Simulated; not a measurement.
The numbers below are computed, except where a source is named.
All-electron atom: the rutherfordium ion Rf4+ in [Rn] 5f14 (the NIST ground configuration). Code: a radial shooting solver on a logarithmic mesh with Libxc functionals. Model: non-relativistic Kohn-Sham, exchange-only PBE, spin-polarised, spherical densities, point nucleus; relativity is left out, which matters for an element this heavy.

Normalised radial functions P(r) = r R(r), r in bohr:

r	5d	5f	6p
0.001163	0.0000	0.0000	0.0015
0.001551	0.0001	0.0000	0.0026
0.002086	0.0002	0.0000	0.0046
0.002782	0.0004	0.0000	0.0079
0.00374	0.0009	0.0000	0.0135
0.005029	0.0022	0.0000	0.0228
0.006707	0.0048	0.0001	0.0370
0.009017	0.0108	0.0002	0.0590
0.01203	0.0232	0.0005	0.0888
0.01617	0.0489	0.0016	0.1267
0.02157	0.0963	0.0043	0.1631
0.029	0.1811	0.0118	0.1817
0.03898	0.3110	0.0303	0.1517
0.05199	0.4650	0.0709	0.0507
0.0699	0.5809	0.1544	-0.1130
0.09324	0.5209	0.2923	-0.2405
0.1254	0.1552	0.4797	-0.1912
0.1672	-0.4208	0.6278	0.0743
0.2248	-0.8152	0.5890	0.3334
0.3022	-0.5003	0.2214	0.2080
0.4031	0.4393	-0.3915	-0.2562
0.5419	1.2864	-0.9729	-0.5036
0.7228	1.3497	-1.1760	-0.1128
0.9718	0.8263	-0.9850	0.5897
1.296	0.3235	-0.6305	0.9579
1.743	0.0741	-0.3051	0.8156
2.343	0.0090	-0.1081	0.4283
3.125	0.0005	-0.0269	0.1415
4.201	0.0000	-0.0037	0.0240

5d: eigenvalue -210.39 eV, 2 radial nodes at r = 0.136, 0.357 bohr, <r> = 0.693 bohr, 90 % of the charge inside 1.00 bohr. 5f: eigenvalue -65.743 eV, 1 radial node at r = 0.338 bohr, <r> = 0.877 bohr, 90 % of the charge inside 1.36 bohr. 6p: eigenvalue -64.959 eV, 4 radial nodes at r = 0.0574, 0.156, 0.347, 0.759 bohr, <r> = 1.53 bohr, 90 % of the charge inside 2.19 bohr.

Timing: the calculation behind this took 0.46 s of wall time on one thread (processor not recorded).
